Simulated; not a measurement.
Basis-set extrapolation for C₂H₈FNSi, SMILES `C[SiH2]NCF` (PBE0-D4/def2-TZVP geometry, frozen core). Multiplicity 1, RHF reference.

```
                      def2-TZVPP   def2-QZVPP
                 HF  -523.356998  -523.377150
    MP2 correlation    -0.937139    -1.008247
CCSD(T) correlation    -1.018527      not run
```

Energies in hartree. Use E(X) = E(∞) + A·exp(−7.88·√X) for Hartree–Fock and E(X) = E(∞) + B·X^(−2.97) for correlation, with X = 3 and 4, and add CCSD(T) minus MP2 of the smaller set to the MP2 limit.

What is the CCSD(T) energy at the basis-set limit?

HF limit: -523.377150 + (-0.020152) × 0.13774 = -523.37993. MP2 limit: -1.008247 + (-0.071108) × 0.74074 = -1.06092. Higher-order term: -1.018527 − (-0.937139) = -0.08139. Total: -524.52224 hartree, 92.1 kcal/mol below CCSD(T)/def2-TZVPP.

Wall times of runs on this molecule (13 atoms): PBE0-D4/def2-TZVPP single point, 3.6 s; CCSD(T)/def2-TZVPP single point, 4.9 min. They ran on 4 threads of Arm Neoverse V1. The hosts were shared with other jobs. The program was a development build.
